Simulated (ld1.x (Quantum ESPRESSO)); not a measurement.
## Logarithmic derivatives: Ba, TM

```json
{
 "Element": "Ba",
 "Generator": "ld1.x (Quantum ESPRESSO) 7.5",
 "Type": "norm-conserving Troullier–Martins (Kleinman–Bylander form)",
 "Functional": "PBEsol",
 "Relativity": "fully relativistic",
 "Frozen core": "[Kr] 4d10",
 "Valence charge": "10",
 "Reference configuration": "5s2 5p6 5d0 6s2 6p0",
 "Partial waves": "5s (bound): rc 2.95 bohr; 5p (bound): rc 3.00 bohr; 5d (bound, empty): rc 3.60 bohr",
 "Local potential": "all-electron potential smoothed inside 2.80 bohr (lloc = -1)",
 "Core correction": "none"
}
```

Open shells are filled in proportion to 2j + 1 (rel_dist='average').

Occupied shells without a wave of their own: 6s. They enter only through the test configuration that unscreens the potential.

The phase is arctan(r·u′/u) with u = r·R(r), unwrapped; energies in Ry, scanned from -4 to 5 Ry. A pole is an energy at which the radial function vanishes at the test radius. The pseudo phase is shifted by a multiple of π to meet the all-electron one at the reference energy, and phase errors are pseudo minus all-electron; the curves can meet again beyond the range given. Levels narrower than the energy grid can be missing from the lists of poles.

```
channel  radius (bohr)  reference energy (Ry)  poles, all-electron      poles, pseudo  unbroken range about the reference energy with phases within 0.05 rad  phase error 1 Ry above the reference energy (rad)
      s           3.88                  -2.47          -2.46, 1.09  -2.46, 1.00, 3.67                                                              below 1.7                                             +0.000
   p1/2           3.88                  -1.48          -1.44, 1.76        -1.44, 2.15                                                             below -0.1                                             +0.013
   p3/2           3.88                  -1.33          -1.27, 1.92        -1.27, 1.95                                                              below 0.3                                             +0.003
   d3/2           3.88                  -0.15           0.22, 3.31         0.22, 3.28                                                              below 4.9                                             -0.001
   d5/2           3.88                  -0.15           0.25, 3.35         0.25, 3.29                                                              below 1.5                                             -0.002
```

Phases in the p1/2 channel:

```csv
E (Ry),all-electron,pseudo
-4.00,1.434,1.434
-3.76,1.429,1.429
-3.52,1.423,1.423
-3.28,1.416,1.417
-3.04,1.409,1.409
-2.80,1.400,1.400
-2.56,1.389,1.389
-2.32,1.375,1.375
-2.08,1.355,1.355
-1.84,1.317,1.318
-1.60,1.126,1.129
-1.36,-1.684,-1.683
-1.12,-1.778,-1.775
-0.88,-1.829,-1.824
-0.64,-1.885,-1.877
-0.40,-1.968,-1.951
-0.16,-2.117,-2.075
0.08,-2.460,-2.330
0.32,-3.325,-2.960
0.56,-4.108,-3.851
0.80,-4.407,-4.280
1.04,-4.543,-4.462
1.28,-4.620,-4.559
1.52,-4.672,-4.619
1.76,-4.712,-4.662
2.00,-4.746,-4.695
2.24,-4.778,-4.723
2.48,-4.812,-4.748
2.72,-4.851,-4.771
2.96,-4.903,-4.796
3.20,-4.983,-4.823
3.44,-5.133,-4.855
3.68,-5.528,-4.897
3.92,-6.620,-4.958
4.16,-7.324,-5.058
4.40,-7.551,-5.264
4.64,-7.653,-5.827
4.88,-7.712,-6.869
```

The calculation behind this took 5 s on one thread (processor not recorded).
